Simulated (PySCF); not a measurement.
Lowest empty level (eV) of eight silicon and germanium compounds: PBE beside CAM-B3LYP, computed with PySCF for isolated molecules in the bases named; differences from unrounded values. The eight are the first of their class met in an unordered collection, after screening for sound electronic states; none was chosen by its value. Each molecule has one DFT geometry for both levels.

```json
[
 {"molecule": "CH9ClOSi3, SMILES C[SiH2]O[Si@H]([SiH3])Cl", "basis": "def2-TZVP", "CAM-B3LYP": "0.65", "PBE": "-1.28", "difference": "-1.93"},
 {"molecule": "GeH4O2S2, SMILES [OH][Ge]([OH])([SH])[SH]", "basis": "def2-TZVP", "CAM-B3LYP": "0.39", "PBE": "-1.58", "difference": "-1.98"},
 {"molecule": "C3H8OSi2, SMILES C1=CC[Si@@H](O)[SiH2]1", "basis": "def2-TZVP", "CAM-B3LYP": "0.51", "PBE": "-1.54", "difference": "-2.04"},
 {"molecule": "B(Cl)(Me)(SiH3) (CH6BClSi), SMILES CB([SiH3])Cl", "basis": "def2-TZVP", "CAM-B3LYP": "-0.64", "PBE": "-2.75", "difference": "-2.11"},
 {"molecule": "C2H6F2Si, SMILES C[Si@H](F)CF", "basis": "def2-TZVP", "CAM-B3LYP": "1.48", "PBE": "-0.34", "difference": "-1.82"},
 {"molecule": "C2H9FOSi2, SMILES C[C@@H]([Si@H](O)F)[SiH3]", "basis": "def2-TZVP", "CAM-B3LYP": "1.31", "PBE": "-0.41", "difference": "-1.71"},
 {"molecule": "C₂H₆F₂Si, SMILES [C@H](C)(F)[SiH2]F", "basis": "def2-TZVP", "CAM-B3LYP": "0.98", "PBE": "-0.86", "difference": "-1.84"},
 {"molecule": "C₂H₄F₂Si, SMILES F[SiH2]C(F)=C", "basis": "def2-TZVP", "CAM-B3LYP": "0.52", "PBE": "-1.60", "difference": "-2.12"}
]
```

PBE lies below CAM-B3LYP in 8 and above it in 0 of the eight; the mean signed difference is -1.94 and the largest -2.12 eV.
